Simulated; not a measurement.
A nudged elastic band was laid between two geometries of C₂H₆O₃Si (12 atoms, charge 0, multiplicity 1).

The calculation used RKS B3LYP/STO-3G.

```yaml
movable_images: 7
climbing_image: yes
spring: 5.0 eV/Å²
optimiser: quadratic models (default)
start_path: IDPP
force_threshold: 0.05 eV/Å
iteration_limit: 10
end_points: relaxed
```

First end point:

```xyz
12
Properties=species:S:1:pos:R:3
O 0.179 -0.460 2.143
C 1.179 -1.038 1.649
O 1.292 -1.339 0.288
Si -0.157 -0.835 -0.563
C -0.392 1.050 -0.509
O -1.318 1.412 -1.603
H 2.095 -1.383 2.199
H 0.114 -1.261 -1.916
H -1.316 -1.534 -0.050
H 0.594 1.554 -0.622
H -0.786 1.349 0.486
H -1.408 2.428 -1.468
```

Last end point:

```xyz
12
Properties=species:S:1:pos:R:3
O 0.491 -2.806 0.882
C 1.213 -1.886 1.342
O 1.047 -0.546 0.979
Si -0.278 -0.422 -0.167
C -0.331 1.440 -0.521
O -1.408 1.687 -1.503
H 2.057 -1.992 2.074
H 0.009 -1.158 -1.379
H -1.524 -0.858 0.427
H 0.658 1.778 -0.904
H -0.504 1.999 0.426
H -1.352 2.707 -1.621
```

What changes between the two ends?

No bond is made or broken. The dihedral C2–O3–Si4–H9 goes from -61 to 62°.

Give the energies along the band, and the barrier.

The run converged. The highest image is number 4 of 0 to 8, 0.124 eV above the first end and 0.105 eV above the last; the last end lies 0.019 eV above the first. Another band between the same ends (7 images) ends at a top of the same energy, where a vibrational analysis finds 1 clearly imaginary mode. Limits of this set-up: minimal basis.

```csv
image,path coordinate (Å),energy (eV),dihedral C2–O3–Si4–H9 (°)
0,0.00,0.000,-61
1,0.51,0.022,-48
2,1.02,0.068,-33
3,1.53,0.107,-17
4,2.04,0.124,1
5,2.48,0.113,17
6,2.93,0.082,33
7,3.37,0.041,48
8,3.82,0.019,62
```

What is the geometry of the highest image?


```xyz
12
Properties=species:S:1:pos:R:3:forces:R:3
O 0.005 -1.971 2.217 0.00 0.01 0.00
C 1.080 -1.527 1.754 0.01 -0.01 0.01
O 1.246 -0.851 0.537 -0.01 -0.01 0.00
Si -0.193 -0.593 -0.417 0.00 0.01 0.00
C -0.295 1.284 -0.680 0.00 0.00 0.00
O -1.349 1.542 -1.684 0.00 0.00 0.00
H 2.090 -1.605 2.245 0.00 0.00 0.00
H 0.040 -1.264 -1.677 0.00 0.00 0.00
H -1.395 -1.097 0.210 0.00 0.00 0.00
H 0.694 1.668 -1.014 0.00 0.00 0.00
H -0.516 1.790 0.286 0.00 0.00 0.00
H -1.331 2.569 -1.744 0.00 0.00 0.00
```

Run time: 2.2 min on 1 thread of Intel(R) Xeon(R) Platinum 8488C (Sapphire Rapids), with other jobs on the host, peak memory 0.13 GiB.
